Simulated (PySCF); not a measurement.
Compound: C10H8ClN.
Structure used (PBE0-D3(BJ)/def2-SVP), in Å, numbered top down from 1:
```xyz
20
C10H8ClN angstrom
C     -1.8663   -1.3754   -0.7159
C     -0.6799   -0.5959   -0.2563
C      0.1639   -0.8827    1.0265
C      0.1380    0.6273    1.4026
C      1.4406    0.8700    0.5838
C      0.6006    1.1603   -0.6953
C      0.6272   -0.3487   -1.0749
C      1.4597   -0.6379    0.2049
Cl     2.8770   -1.6593    0.2587
C     -0.7130    0.9325    0.1248
C     -1.8847    1.7508    0.0730
N     -2.8421    2.4043    0.0249
H     -2.6589   -1.3735    0.0487
H     -1.5880   -2.4213   -0.9193
H     -2.2863   -0.9459   -1.6388
H      0.0007   -1.7195    1.7153
H     -0.0765    1.0355    2.3963
H      2.3101    1.4444    0.9214
H      0.7568    1.9968   -1.3853
H      0.8350   -0.7572   -2.0705
```

Computed with PBE0-D3(BJ)/def2-SVP geometry optimisation, gas phase in PySCF.

Masses are those of the commonest isotopes; rigid-rotor values at the optimised geometry. 

Q: Give the principal moments of inertia and the rotational constants in cm⁻¹.

A: Ia = 248.35, Ib = 798.63, Ic = 893.89 u·Å²; 505379 MHz·u·Å²/I gives 2035, 632.8 and 565.4 MHz, that is A = 0.06788, B = 0.02111, C = 0.01886 cm⁻¹.

Q: What kind of rotor is it?

A: A near-prolate asymmetric top; Ray's κ = -0.908.

Q: Is it planar, by Δ = Ic − Ia − Ib?

A: Not planar: Δ = Ic − Ia − Ib = -153.10 u·Å². For a rigid frame Δ = −2 Σ m c², so Σ m c² = 76.55 u·Å² lies off the ab plane: 17.66 from hydrogen and 58.89 from heavier atoms. The atom farthest from that plane is 2.00 Å away.

Q: Where do the levels up to J = 3 lie, in K?

A: Above 0(0,0), as E/k:
J = 1: 1(0,1) 0.058, 1(1,1) 0.125, 1(1,0) 0.128
J = 2: 2(0,2) 0.172, 2(1,2) 0.237, 2(1,1) 0.246, 2(2,1) 0.448, 2(2,0) 0.448
J = 3: 3(0,3) 0.344, 3(1,3) 0.404, 3(1,2) 0.424, 3(2,2) 0.621, 3(2,1) 0.621, 3(3,1) 0.965, 3(3,0) 0.965

Q: Which lines would a microwave search look for?

A: The dipole components are |μa| = 2.34 D, |μb| = 0.54 D, |μc| = 0.00 D; the mirror of this Cs structure is the ab plane, so μc vanishes by symmetry and there are no c-type lines. Intensities carry the squares of the components, which stand as 1.00 : 0.05 (a : b). Some lines, for components of 0.1 D or more:

```tsv
type	branch	J(Ka,Kc)	MHz	lower level (cm⁻¹)
b	R	4(1,3) ← 3(2,2)	816	0.431
a	R	1(0,1) ← 0(0,0)	1198	0.000
a	R	2(0,2) ← 1(0,1)	2394	0.040
a	R	3(1,3) ← 2(1,2)	3492	0.164
b	R	4(0,4) ← 3(1,3)	3525	0.281
a	R	3(0,3) ← 2(0,2)	3585	0.120
b	Q	3(2,1) ← 3(1,2)	4119	0.294
b	Q	4(2,3) ← 4(1,4)	4649	0.436
a	R	4(3,2) ← 3(3,1)	4797	0.671
b	R	5(0,5) ← 4(1,4)	4816	0.436
a	R	4(1,3) ← 3(1,2)	4923	0.294
a	R	5(1,5) ← 4(1,4)	5812	0.436
a	R	5(0,5) ← 4(0,4)	5944	0.398
a	R	5(4,2) ← 4(4,1)	5996	1.166
a	R	5(3,2) ← 4(3,1)	6000	0.831
b	Q	5(3,2) ← 5(2,3)	7119	0.794
b	Q	3(3,0) ← 3(2,1)	7169	0.432
b	R	3(2,2) ← 2(1,1)	7801	0.171
b	R	3(2,1) ← 2(1,2)	8015	0.164
b	R	5(2,3) ← 4(1,4)	10717	0.436
b	R	4(3,1) ← 3(2,2)	11978	0.431
b	Q	5(5,0) ← 5(4,1)	12917	1.366
b	R	5(3,2) ← 4(2,3)	13187	0.591
b	R	4(4,1) ← 3(3,0)	14844	0.671
b	R	5(4,2) ← 4(3,1)	16042	0.831
b	R	5(5,1) ← 4(4,0)	18914	1.166
```

Q: Estimate the classical rotational partition function at 10 K, 200 K and 298.15 K.

A: Point group Cs, symmetry number σ = 1; q = (√π/σ)·√((kT/h)³/(ABC)), k/h = 20836.6 MHz/K: 6250 at 10 K, 559000 at 200 K, 1020000 at 298.15 K.

Not checked by PBE0-D3(BJ)/def2-SVP frequencies. Constants of a rigid frame at the computed geometry: no zero-point averaging, no centrifugal distortion. A rigid rotor knows nothing of internal rotation, which can split or shift real lines. Quadrupole hyperfine structure (14N, 35Cl) is left out.

Cost: about 4 min of CPU time on one thread; the machine was shared, so the figure is rough. These figures are those of the optimisation.
